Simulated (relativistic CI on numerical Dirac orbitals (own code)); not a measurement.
# Calculated levels, Ts⁵⁵⁺

Method of calculation: Dirac-Coulomb-Breit CI, KLI orbitals optimised for each configuration, model QED, unscaled Slater integrals (own radial code, finite nucleus).

CI space (outside the closed core [Kr]): 4d¹⁰4f¹⁴5s², 4d¹⁰4f¹⁴5s5p, 4d¹⁰4f¹⁴5s5d, 4d¹⁰4f¹⁴5s5f, 4d¹⁰4f¹⁴5s5g, 4d¹⁰4f¹³5s²5p, 4d¹⁰4f¹⁴5p5d, 4d¹⁰4f¹⁴5s6s, 4d¹⁰4f¹³5s²5d, 4d¹⁰4f¹⁴5p5g, 4d¹⁰4f¹⁴5d5f, 4d¹⁰4f¹⁴5s6p, 4d⁹4f¹⁴5s²5p, 4d¹⁰4f¹³5s²5f, 4d¹⁰4f¹⁴5s6d, 4d¹⁰4f¹³5s²6s, 4d¹⁰4f¹⁴5p², 4d¹⁰4f¹³5p³, 4d¹⁰4f¹⁴5d², 4d¹⁰4f¹³5p5d², 4d¹⁰4f¹⁴5f², 4d¹⁰4f¹³5p5f², 4d¹⁰4f¹⁴5p5f, 4d¹⁰4f¹³5p²5f, 4d¹⁰4f¹⁴5g², 4d¹⁰4f¹³5p5g², 4d¹⁰4f¹⁴5d5g, 4d¹⁰4f¹³5p5d5g. Double excitations out of closed p, d and f shells are left out; levels of such configurations are missing from the list, as are those of other unlisted configurations, and high levels can miss mixing partners. These lack a partner that the ground configuration has and come out too high: 4d¹⁰4f¹³5s²5d, 4d⁹4f¹⁴5s²5p, 4d¹⁰4f¹³5s²6s, 4d¹⁰4f¹³5s²5f.

| No. | Configuration | Term | J | E (Ry) | % | Landé g | Lifetime (s) | jj configuration (%) |
| --- | --- | --- | --- | --- | --- | --- | --- | --- |
| 1 | 4d¹⁰4f¹⁴5s² | ¹S | 0 | 0.0000 | 100 |  |  | closed (100) |
| 2 | 4d¹⁰4f¹⁴5s5p | ³P° | 0 | 8.1950 | 100 |  |  | 5s 5p1/2 (100) |
| 3 | 4d¹⁰4f¹⁴5s5p | ³P° | 1 | 8.8450 | 69 | 1.336 | 2.01e-11 | 5s 5p1/2 (100) |
| 4 | 4d¹⁰4f¹⁴5p² | ³P | 0 | 18.3831 | 67 |  | 4.14e-12 | 5p1/2^2 (100) |
| 5 | 4d¹⁰4f¹⁴5s5p | ³P° | 2 | 35.9716 | 100 | 1.494 | 2.58e-09 | 5s 5p3/2 (100) |
| 6 | 4d¹⁰4f¹⁴5s5p | ¹P° | 1 | 37.0172 | 69 | 1.149 | 1.12e-13 | 5s 5p3/2 (100) |
| 7 | 4d¹⁰4f¹³5s²5p | ³D | 3 | 39.7631 | 55 | 1.194 | 3.87e-06 | 4f7/2^7 5p1/2 (100) |
| 8 | 4d¹⁰4f¹³5s²5p | ³G | 4 | 39.8158 | 42 | 1.072 | 7.85e-04 | 4f7/2^7 5p1/2 (100) |
| 9 | 4d¹⁰4f¹³5s²5p | ³G | 3 | 43.2736 | 74 | 0.813 | 1.09e-06 | 4f5/2^5 4f7/2^8 5p1/2 (100) |
| 10 | 4d¹⁰4f¹³5s²5p | ³F | 2 | 43.4458 | 44 | 0.880 | 1.52e-09 | 4f5/2^5 4f7/2^8 5p1/2 (100) |
| 11 | 4d¹⁰4f¹⁴5p² | ³P | 1 | 45.4956 | 100 | 1.495 | 1.48e-13 | 5p1/2 5p3/2 (100) |
| 12 | 4d¹⁰4f¹⁴5p² | ¹D | 2 | 45.6313 | 65 | 1.158 | 2.11e-13 | 5p1/2 5p3/2 (98) |
| 13 | 4d¹⁰4f¹⁴5s5d | ³D | 1 | 50.1052 | 100 | 0.494 | 1.03e-13 | 5s 5d3/2 (100) |
| 14 | 4d¹⁰4f¹⁴5s5d | ³D | 2 | 50.4086 | 68 | 1.109 | 8.93e-14 | 5s 5d3/2 (98) |
| 15 | 4d¹⁰4f¹⁴5s5d | ³D | 3 | 54.5920 | 100 | 1.327 | 7.35e-13 | 5s 5d5/2 (100) |
| 16 | 4d¹⁰4f¹⁴5s5d | ¹D | 2 | 55.0913 | 67 | 1.052 | 6.09e-13 | 5s 5d5/2 (98) |
| 17 | 4d¹⁰4f¹⁴5p5d | ³F° | 2 | 58.8841 | 75 | 0.757 | 5.87e-12 | 5p1/2 5d3/2 (100) |
| 18 | 4d¹⁰4f¹⁴5p5d | ³D° | 1 | 60.0007 | 51 | 0.826 | 7.96e-14 | 5p1/2 5d3/2 (100) |
| 19 | 4d¹⁰4f¹⁴5p5d | ³P° | 2 | 63.9786 | 48 | 1.283 | 6.88e-13 | 5p1/2 5d5/2 (100) |
| 20 | 4d¹⁰4f¹⁴5p5d | ³F° | 3 | 64.0285 | 47 | 1.105 | 8.33e-13 | 5p1/2 5d5/2 (99) |
| 21 | 4d¹⁰4f¹³5s²5p | ³G | 5 | 67.5589 | 100 | 1.191 | 2.60e-09 | 4f7/2^7 5p3/2 (100) |
| 22 | 4d¹⁰4f¹³5s²5p | ¹D | 2 | 67.6275 | 55 | 1.045 | 4.36e-10 | 4f7/2^7 5p3/2 (99) |
| 23 | 4d¹⁰4f¹³5s²5p | ¹F | 3 | 67.7611 | 43 | 1.132 | 1.90e-09 | 4f7/2^7 5p3/2 (100) |
| 24 | 4d¹⁰4f¹³5s²5p | ³F | 4 | 67.9142 | 71 | 1.171 | 2.53e-09 | 4f7/2^7 5p3/2 (100) |
| 25 | 4d¹⁰4f¹³5s²5p | ³D | 1 | 70.9531 | 100 | 0.484 | 9.63e-10 | 4f5/2^5 4f7/2^8 5p3/2 (100) |
| 26 | 4d¹⁰4f¹³5s²5p | ³G | 4 | 71.1613 | 53 | 1.027 | 2.59e-09 | 4f5/2^5 4f7/2^8 5p3/2 (100) |
| 27 | 4d¹⁰4f¹³5s²5p | ³F | 2 | 71.2851 | 53 | 0.873 | 1.02e-09 | 4f5/2^5 4f7/2^8 5p3/2 (99) |
| 28 | 4d¹⁰4f¹³5s²5p | ³F | 3 | 71.4125 | 49 | 0.985 | 2.49e-09 | 4f5/2^5 4f7/2^8 5p3/2 (100) |
| 29 | 4d¹⁰4f¹⁴5s5f | ³F° | 2 | 71.4517 | 100 | 0.662 | 4.52e-13 | 5s 5f5/2 (100) |
| 30 | 4d¹⁰4f¹⁴5s5f | ³F° | 3 | 71.5327 | 69 | 1.052 | 5.31e-13 | 5s 5f5/2 (98) |
| 31 | 4d¹⁰4f¹⁴5s5f | ³F° | 4 | 72.6994 | 100 | 1.245 | 7.69e-13 | 5s 5f7/2 (100) |
| 32 | 4d¹⁰4f¹⁴5s5f | ¹F° | 3 | 73.0296 | 69 | 1.022 | 6.88e-13 | 5s 5f7/2 (97) |
| 33 | 4d¹⁰4f¹⁴5p² | ³P | 2 | 73.2399 | 66 | 1.323 | 7.69e-14 | 5p3/2^2 (100) |
| 34 | 4d¹⁰4f¹⁴5p² | ¹S | 0 | 73.8588 | 67 |  | 8.35e-14 | 5p3/2^2 (100) |
| 35 | 4d¹⁰4f¹⁴5p5f | ³G | 3 | 80.2514 | 73 | 0.818 | 4.95e-13 | 5p1/2 5f5/2 (99) |
| 36 | 4d¹⁰4f¹⁴5p5f | ³F | 2 | 80.7395 | 45 | 0.881 | 4.88e-13 | 5p1/2 5f5/2 (99) |
| 37 | 4d¹⁰4f¹³5s²5d | ³P° | 2 | 80.9202 | 38 | 1.317 | 8.96e-13 | 4f7/2^7 5d3/2 (62) |
| 38 | 4d¹⁰4f¹³5s²5d | ³F° | 3 | 81.5376 | 26 | 1.123 | 3.00e-13 | 4f7/2^7 5d3/2 (59) |
| 39 | 4d¹⁰4f¹⁴5p5f | ³D | 3 | 81.8085 | 54 | 1.197 | 7.16e-13 | 5p1/2 5f7/2 (100) |
| 40 | 4d¹⁰4f¹⁴5p5f | ³G | 4 | 81.8197 | 42 | 1.078 | 8.57e-13 | 5p1/2 5f7/2 (99) |
| 41 | 4d¹⁰4f¹³5s²5d | ³H° | 5 | 81.8561 | 49 | 1.028 | 1.01e-13 | 4f7/2^7 5d3/2 (100) |
| 42 | 4d¹⁰4f¹³5s²5d | ³G° | 4 | 82.1284 | 46 | 1.065 | 1.01e-13 | 4f7/2^7 5d3/2 (100) |
| 43 | 4d⁹4f¹⁴5s²5p | ³F° | 3 | 82.7677 | 27 | 1.112 | 7.91e-14 | 4d5/2^5 5p1/2 (59) |
| 44 | 4d⁹4f¹⁴5s²5p | ³P° | 2 | 82.9538 | 30 | 1.284 | 6.49e-14 | 4d5/2^5 5p1/2 (62) |
| 45 | 4d¹⁰4f¹⁴5s6s | ³S | 1 | 83.7369 | 100 | 1.994 | 5.44e-14 | 5s 6s (100) |

Energies count from the lowest computed level; ° marks odd parity; lifetimes are radiative, by E1, M1, E2, M2, E3 decay to levels of this space only; some are left blank where a channel outside the calculation adds to the decay or the decay crosses a small, uncertain gap. Filled j subshells are mostly left out of the jj labels.

The mean weight of the leading LS term, summed over parents, in these 45 levels is 66 %, and that of the leading jj configuration (from the same eigenvectors) 96 %, so jj coupling describes them better and the LS labels are nominal.

At this charge energies of transitions that change n are usually good to better than 1 %, and those within a shell (Δn = 0) to a few per cent.

LS names give the leading component of a level, which can be under half, so a name can repeat, a term be missing and a line seem to break the LS rules.

Time and hardware: the run behind this needed 9.9 s on one thread of Intel Xeon Platinum 8259CL (Skylake/Cascade Lake). The host was shared with other jobs.
